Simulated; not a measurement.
Nudged elastic band run: FH₅OSeSi

Input:

```yaml
crystal:
  periodic: [false, false, false]
  atoms:
    - { symbol: Si, position_ang: [-0.605469, 0.743207, 0.03708] }
    - { symbol: F, position_ang: [1.041836, 0.81287, 0.07535] }
    - { symbol: H, position_ang: [-0.972869, 0.375002, -1.365096] }
    - { symbol: H, position_ang: [-1.073699, -0.209649, 1.07587] }
    - { symbol: O, position_ang: [-1.233752, 2.227354, 0.476021] }
    - { symbol: H, position_ang: [1.768983, -1.380177, -0.479316] }
    - { symbol: Se, position_ang: [1.07414, -2.69176, -0.568758] }
    - { symbol: H, position_ang: [-1.11826, 2.953792, -0.163657] }
    - { symbol: H, position_ang: [1.119191, -2.830638, 0.912505] }
basis:
  gaussian: { orbitals: def2-SVP }
hamiltonian:
  xc: blyp
  dispersion: d4
neb:
  order_check: false
  images: 9
  f_tol: 0.05
  max_iterations: 51
  final_atoms:
    - { symbol: Si, position_ang: [-1.1094951, -0.06718992, -0.06489504] }
    - { symbol: F, position_ang: [1.8854962, 1.0949026, -0.64042989] }
    - { symbol: H, position_ang: [-1.49282745, 0.10533455, -1.5036715] }
    - { symbol: H, position_ang: [-2.25711916, -0.5391677, 0.76091946] }
    - { symbol: O, position_ang: [-0.47720562, 1.27641126, 0.68429261] }
    - { symbol: H, position_ang: [1.75302739, 0.14043823, -0.56198215] }
    - { symbol: Se, position_ang: [0.5295665, -1.76585416, -0.22909853] }
    - { symbol: H, position_ang: [0.40288383, 1.53059298, 0.31241824] }
    - { symbol: H, position_ang: [0.7657744, -1.77546684, 1.24244579] }
  initial_path:
    images:
      - { positions_ang: [[-0.605469, 0.743207, 0.03708], [1.041836, 0.81287, 0.07535], [-0.972869, 0.375002, -1.365096], [-1.073699, -0.209649, 1.07587], [-1.233752, 2.227354, 0.476021], [1.768983, -1.380177, -0.479316], [1.07414, -2.69176, -0.568758], [-1.11826, 2.953792, -0.163657], [1.119191, -2.830638, 0.912505]] }
      - { positions_ang: [[-0.64400946, 0.6331477, -0.021795], [1.04362317, 0.78434743, -0.11397569], [-0.98674984, 0.36390991, -1.42813471], [-1.24216279, -0.25969886, 0.94323492], [-1.11380208, 2.05540641, 0.54622699], [1.71962348, -1.18805638, -0.52377265], [0.99590023, -2.56160472, -0.4383041], [-0.88413094, 2.76932039, 0.0251073], [1.11180923, -2.59677088, 1.01141194]] }
      - { positions_ang: [[-0.68254991, 0.5230884, -0.08067], [1.04541034, 0.75582486, -0.30330138], [-1.00063068, 0.35281783, -1.49117342], [-1.41062658, -0.30974872, 0.81059984], [-0.99385215, 1.88345882, 0.61643297], [1.67026396, -0.99593576, -0.56822929], [0.91766046, -2.43144945, -0.3078502], [-0.65000189, 2.58484877, 0.21387159], [1.10442746, -2.36290376, 1.11031889]] }
      - { positions_ang: [[-0.72109037, 0.4130291, -0.139545], [1.04719751, 0.72730229, -0.49262708], [-1.01451152, 0.34172574, -1.55421213], [-1.57909038, -0.35979857, 0.67796476], [-0.87390223, 1.71151124, 0.68663896], [1.62090444, -0.80381514, -0.61268594], [0.83942069, -2.30129417, -0.1773963], [-0.41587283, 2.40037716, 0.40263589], [1.0970457, -2.12903664, 1.20922583]] }
      - { positions_ang: [[-0.75963083, 0.30296981, -0.19842], [1.04898468, 0.69877972, -0.68195277], [-1.02839236, 0.33063365, -1.61725084], [-1.74755417, -0.40984843, 0.54532968], [-0.75395231, 1.53956365, 0.75684495], [1.57154492, -0.61169452, -0.65714259], [0.76118092, -2.1711389, -0.0469424], [-0.18174378, 2.21590555, 0.59140018], [1.08966393, -1.89516952, 1.30813278]] }
      - { positions_ang: [[-0.79817128, 0.19291051, -0.257295], [1.05077185, 0.67025715, -0.87127846], [-1.0422732, 0.31954157, -1.68028954], [-1.91601796, -0.45989829, 0.41269459], [-0.63400239, 1.36761606, 0.82705093], [1.5221854, -0.4195739, -0.70159923], [0.68294115, -2.04098362, 0.0835115], [0.05238528, 2.03143393, 0.78016448], [1.08228216, -1.6613024, 1.40703972]] }
      - { positions_ang: [[-0.86043604, 0.14089042, -0.218815], [1.21771672, 0.75518624, -0.82510875], [-1.13238405, 0.27670016, -1.64496593], [-1.9842382, -0.47575217, 0.48233957], [-0.60264303, 1.3493751, 0.79849927], [1.5683538, -0.30757148, -0.67367582], [0.65226622, -1.98595773, 0.0209895], [0.12248499, 1.93126574, 0.68661523], [1.01898061, -1.68413529, 1.37412093]] }
      - { positions_ang: [[-0.92270081, 0.08887034, -0.18033501], [1.38466159, 0.84011533, -0.77893903], [-1.2224949, 0.23385876, -1.60964232], [-2.05245844, -0.49160605, 0.55198454], [-0.57128368, 1.33113414, 0.7699476], [1.6145222, -0.19556905, -0.6457524], [0.62159129, -1.93093183, -0.04153251], [0.1925847, 1.83109755, 0.59306599], [0.95567906, -1.70696818, 1.34120215]] }
      - { positions_ang: [[-0.98496557, 0.03685025, -0.14185502], [1.55160646, 0.92504442, -0.73276932], [-1.31260575, 0.19101736, -1.57431871], [-2.12067868, -0.50745994, 0.62162952], [-0.53992432, 1.31289318, 0.74139594], [1.66069059, -0.08356662, -0.61782899], [0.59091636, -1.87590594, -0.10405452], [0.26268441, 1.73092936, 0.49951674], [0.8923775, -1.72980107, 1.30828336]] }
      - { positions_ang: [[-1.04723033, -0.01516984, -0.10337503], [1.71855133, 1.00997351, -0.6865996], [-1.4027166, 0.14817595, -1.53899511], [-2.18889892, -0.52331382, 0.69127449], [-0.50856497, 1.29465222, 0.71284427], [1.70685899, 0.0284358, -0.58990557], [0.56024143, -1.82088005, -0.16657652], [0.33278412, 1.63076117, 0.40596749], [0.82907595, -1.75263396, 1.27536458]] }
      - { positions_ang: [[-1.1094951, -0.06718992, -0.06489504], [1.8854962, 1.0949026, -0.64042989], [-1.49282745, 0.10533455, -1.5036715], [-2.25711916, -0.5391677, 0.76091946], [-0.47720562, 1.27641126, 0.68429261], [1.75302739, 0.14043823, -0.56198215], [0.5295665, -1.76585416, -0.22909853], [0.40288383, 1.53059298, 0.31241824], [0.7657744, -1.77546684, 1.24244579]] }
```

Run as:

```bash
$ dft run input.yaml --threads 2 --pin off --max-ram 3072MiB --backend cpu --events-out ev --progress --plain --runs-dir out
```

Output, in part (warnings, iteration lines, the closing report on the highest movable image, with atoms numbered from 0):

```
NEB end point (image 0): max|allowed force component| = 2.367e-2 eV/Å (the criterion of neb.relax_end_points is 1.000e-2)
NEB end point (image 10): max|allowed force component| = 1.087e-2 eV/Å (the criterion of neb.relax_end_points is 1.000e-2)
NEB iter   1: max|band force component| = 5.516e0 eV/Å  barrier→ = 2.3003 eV  barrier← = 1.8118 eV  Δτ_max = 0.2000 Å  (307 SCF iters)
NEB iter   2: max|band force component| = 2.156e0 eV/Å  barrier→ = 1.5695 eV  barrier← = 1.0810 eV  Δτ_max = 0.1989 Å  (306 SCF iters)
NEB iter   3: max|band force component| = 1.599e0 eV/Å  barrier→ = 1.6049 eV  barrier← = 1.1164 eV  Δτ_max = 0.2000 Å  (291 SCF iters)
NEB iter   4: max|band force component| = 7.995e-1 eV/Å  barrier→ = 1.5135 eV  barrier← = 1.0250 eV  Δτ_max = 0.1935 Å  (292 SCF iters)
NEB iter   5: max|band force component| = 9.511e-1 eV/Å  barrier→ = 1.5337 eV  barrier← = 1.0452 eV  Δτ_max = 0.1007 Å  (282 SCF iters)
NEB iter   6: max|band force component| = 8.437e-1 eV/Å  barrier→ = 1.5064 eV  barrier← = 1.0179 eV  Δτ_max = 0.0876 Å  (259 SCF iters)
NEB iter   7: max|band force component| = 5.844e-1 eV/Å  barrier→ = 1.5060 eV  barrier← = 1.0175 eV  Δτ_max = 0.1009 Å  (263 SCF iters)
NEB iter   8: max|band force component| = 3.030e-1 eV/Å  barrier→ = 1.4986 eV  barrier← = 1.0101 eV  CI = image 6  Δτ_max = 0.1611 Å  (263 SCF iters)
NEB iter   9: max|band force component| = 4.797e-1 eV/Å  barrier→ = 1.5231 eV  barrier← = 1.0346 eV  CI = image 6  Δτ_max = 0.0803 Å  (268 SCF iters)
NEB iter  10: max|band force component| = 2.335e-1 eV/Å  barrier→ = 1.5233 eV  barrier← = 1.0348 eV  CI = image 6  Δτ_max = 0.1198 Å  (254 SCF iters)
NEB iter  11: max|band force component| = 2.973e-1 eV/Å  barrier→ = 1.5175 eV  barrier← = 1.0290 eV  CI = image 6  Δτ_max = 0.0604 Å  (263 SCF iters)
NEB iter  12: max|band force component| = 1.424e-1 eV/Å  barrier→ = 1.5122 eV  barrier← = 1.0237 eV  CI = image 6  Δτ_max = 0.0643 Å  (257 SCF iters)
NEB iter  13: max|band force component| = 1.333e-1 eV/Å  barrier→ = 1.5057 eV  barrier← = 1.0172 eV  CI = image 6  Δτ_max = 0.0446 Å  (261 SCF iters)
NEB iter  14: max|band force component| = 9.330e-2 eV/Å  barrier→ = 1.5009 eV  barrier← = 1.0124 eV  CI = image 6  Δτ_max = 0.0558 Å  (262 SCF iters)
NEB iter  15: max|band force component| = 7.126e-2 eV/Å  barrier→ = 1.4970 eV  barrier← = 1.0085 eV  CI = image 6  Δτ_max = 0.0391 Å  (265 SCF iters)
NEB iter  16: max|band force component| = 6.239e-2 eV/Å  barrier→ = 1.4946 eV  barrier← = 1.0061 eV  CI = image 6  Δτ_max = 0.0419 Å  (263 SCF iters)
NEB iter  17: max|band force component| = 6.109e-2 eV/Å  barrier→ = 1.4925 eV  barrier← = 1.0040 eV  CI = image 6  Δτ_max = 0.0449 Å  (263 SCF iters)
NEB iter  18: max|band force component| = 5.874e-2 eV/Å  barrier→ = 1.4907 eV  barrier← = 1.0021 eV  CI = image 6  Δτ_max = 0.0585 Å  (265 SCF iters)
NEB iter  19: max|band force component| = 7.151e-2 eV/Å  barrier→ = 1.4888 eV  barrier← = 1.0003 eV  CI = image 6  Δτ_max = 0.0294 Å  (262 SCF iters)
NEB iter  20: max|band force component| = 7.164e-2 eV/Å  barrier→ = 1.4882 eV  barrier← = 0.9997 eV  CI = image 6  Δτ_max = 0.0294 Å  (263 SCF iters)
NEB iter  21: max|band force component| = 4.363e-2 eV/Å  barrier→ = 1.4871 eV  barrier← = 0.9986 eV  CI = image 6  Δτ_max = 0.0110 Å  (266 SCF iters)
NEB iter  22: max|band force component| = 4.363e-2 eV/Å  barrier→ = 1.4871 eV  barrier← = 0.9986 eV  CI = image 6  Δτ_max = 0.0176 Å  (262 SCF iters)
NEB iter  23: max|band force component| = 4.363e-2 eV/Å  barrier→ = 1.4868 eV  barrier← = 0.9983 eV  CI = image 6  Δτ_max = 0.0000 Å  (61 SCF iters)
Total energy: -78059.60465159 eV, -2868.6375602454 hartree
Atom 0 at    -0.730738     0.200101    -0.188612 Å, force     0.007676     0.008970     0.012584 eV/Å
Atom 1 at     1.121747     0.684541    -0.680785 Å, force    -0.002812     0.009362    -0.005031 eV/Å
Atom 2 at    -1.143295     0.286081    -1.620880 Å, force     0.000733    -0.002623    -0.002761 eV/Å
Atom 3 at    -1.770690    -0.552273     0.582995 Å, force    -0.005167     0.000976    -0.003399 eV/Å
Atom 4 at    -0.707518     1.573979     0.780666 Å, force    -0.007270    -0.003157     0.007205 eV/Å
Atom 5 at     1.456981    -0.487689    -0.523784 Å, force     0.001880    -0.007756    -0.004229 eV/Å
Atom 6 at     0.773838    -2.014991    -0.183000 Å, force     0.005442     0.000918     0.001254 eV/Å
Atom 7 at     0.008242     2.197241     0.548039 Å, force     0.003961    -0.006312    -0.006710 eV/Å
Atom 8 at     0.991534    -1.886988     1.285360 Å, force    -0.004443    -0.000377     0.001087 eV/Å
Dipole moment:     0.216720    -0.016478     0.010237 e Å
```

The run converged. The band force fell under the threshold earlier too, but the program's further tests of the path sent the band on. A vibrational analysis at the climbing image gives one clearly imaginary mode, 605i cm⁻¹: a first-order saddle point. The orbitals stay closed-shell, which can raise the energy where a bond breaks towards radicals; this wasn't checked here.

Final band (atoms are numbered from 1 in the order of the input):

```json
{"image": "0", "path coordinate (Å)": "0.00", "energy (eV)": "0.00", "Si1–F2 (Å)": "1.65", "H6–Se7 (Å)": "1.49", "Si1–Se7 (Å)": "3.87"}
{"image": "1", "path coordinate (Å)": "0.64", "energy (eV)": "0.01", "Si1–F2 (Å)": "1.65", "H6–Se7 (Å)": "1.49", "Si1–Se7 (Å)": "3.99"}
{"image": "2", "path coordinate (Å)": "1.28", "energy (eV)": "0.02", "Si1–F2 (Å)": "1.65", "H6–Se7 (Å)": "1.49", "Si1–Se7 (Å)": "4.08"}
{"image": "3", "path coordinate (Å)": "1.92", "energy (eV)": "0.08", "Si1–F2 (Å)": "1.65", "H6–Se7 (Å)": "1.49", "Si1–Se7 (Å)": "3.90"}
{"image": "4", "path coordinate (Å)": "2.56", "energy (eV)": "0.31", "Si1–F2 (Å)": "1.67", "H6–Se7 (Å)": "1.49", "Si1–Se7 (Å)": "3.53"}
{"image": "5", "path coordinate (Å)": "3.20", "energy (eV)": "0.88", "Si1–F2 (Å)": "1.73", "H6–Se7 (Å)": "1.51", "Si1–Se7 (Å)": "3.08"}
{"image": "6", "path coordinate (Å)": "3.84", "energy (eV)": "1.49", "Si1–F2 (Å)": "1.98", "H6–Se7 (Å)": "1.71", "Si1–Se7 (Å)": "2.68"}
{"image": "7", "path coordinate (Å)": "4.32", "energy (eV)": "1.11", "Si1–F2 (Å)": "2.37", "H6–Se7 (Å)": "1.97", "Si1–Se7 (Å)": "2.51"}
{"image": "8", "path coordinate (Å)": "4.80", "energy (eV)": "0.72", "Si1–F2 (Å)": "2.75", "H6–Se7 (Å)": "2.12", "Si1–Se7 (Å)": "2.41"}
{"image": "9", "path coordinate (Å)": "5.28", "energy (eV)": "0.53", "Si1–F2 (Å)": "3.04", "H6–Se7 (Å)": "2.24", "Si1–Se7 (Å)": "2.37"}
{"image": "10", "path coordinate (Å)": "5.77", "energy (eV)": "0.49", "Si1–F2 (Å)": "3.26", "H6–Se7 (Å)": "2.29", "Si1–Se7 (Å)": "2.37"}
```

The run took 6.3 min on 2 threads of Intel(R) Xeon(R) Platinum 8259CL CPU @ 2.50GHz (Skylake/Cascade Lake) (shared host), peak memory 0.19 GiB.
